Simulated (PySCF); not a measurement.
Order these species by their calculated properties.

Species are written as SMILES; each is one conformer at its optimised geometry, gas phase, non-relativistic unless stated; the electronic structure was computed with PySCF and density fitting.

The conformers computed, where there is a choice (atom-mapped SMILES and torsion angles):
- `[CH3:1][CH2:2][CH:3][O:4][CH2:5][C:6]([F:7])([F:8])[F:9]`: C1–C2–C3–O4 -92°, C2–C3–O4–C5 -178°, C3–O4–C5–C6 76°, O4–C5–C6–F7 174°
- `[CH2:1][CH2:2][C:3]([F:4])([F:5])[F:6]`: C1–C2–C3–F4 59°
- `[CH3:1][N:2][c:3]1[cH:4][cH:5][o:6][cH:7]1`: C1–N2–C3–C4 0°
- `[CH3:1]/[CH:2]=[C:3]\[Si@H:4]1[CH2:5][C@@H:6]([F:7])[CH2:8]1`: C2–C3–Si4–C5 -136°
- `[CH2:1]=[N:2][C:3]1[CH:4]=[CH:5][O:6][CH2:7]1`: C1–N2–C3–C4 169°
- `[CH3:1][C:2]1=[CH:3][N:4]=[C:5]([O:6][CH:7]=[O:8])[N:9]1`: N4–C5–O6–C7 -172°, C5–O6–C7–O8 3°
- `[H]/[N:1]=[CH:2]\[C@H:3]1[C:4]=[CH:5][CH2:6][O:7]1`: N1–C2–C3–C4 -122°

(1) Rank by isotropic g value, highest first (unrestricted B3LYP/pcH-1, mean-field spin–orbit at GFN2-xTB geometries).
A. `C[N]c1ccoc1` [radical]
B. `CC[CH]OCC(F)(F)F` [radical]
C. `[CH2]CC(F)(F)F` [radical]
D. `[C](=C/C)/[Si@H]1C[C@@H](F)C1` [radical]

(2) By how much do the two ends of that ranking differ?

(3) Rank by smallest rotational constant, lowest first (GFN2-xTB).
A. `[CH2]CC(F)(F)F` [radical]
B. `C1O[C@H]([C]=C1)/C=N\[H]` [radical]
C. `C/C=[C]\[Si@H]1C[C@@H](F)C1` [radical]
D. `C=N[C]1C=COC1` [radical]
E. `CC1=CN=C(OC=O)[N]1` [radical]

(4) Give the two extremes of that set in cm⁻¹.

Answers

(1) A (2.00381), B (2.00298), C (2.00271), D (2.00224).

(2) By 0.00157, between `C[N]c1ccoc1` [doublet state] and `C/C=[C]\[Si@H]1C[C@@H](F)C1` [doublet state].

(3) C (0.739 GHz), E (0.926 GHz), D (1.636 GHz), B (1.997 GHz), A (2.842 GHz).

(4) `C/C=[C]\[Si@H]1C[C@@H](F)C1` [doublet state]: 0.0247 cm⁻¹; `[CH2]CC(F)(F)F` [doublet state]: 0.0948 cm⁻¹.

Run times: 7 timed runs behind this (inputs of 10 to 18 atoms) needed 23 s to 2 min of wall time each (median 45 s), on one thread of Arm Neoverse V1 or Arm Neoverse V2. The hosts were shared, so the times are rough.
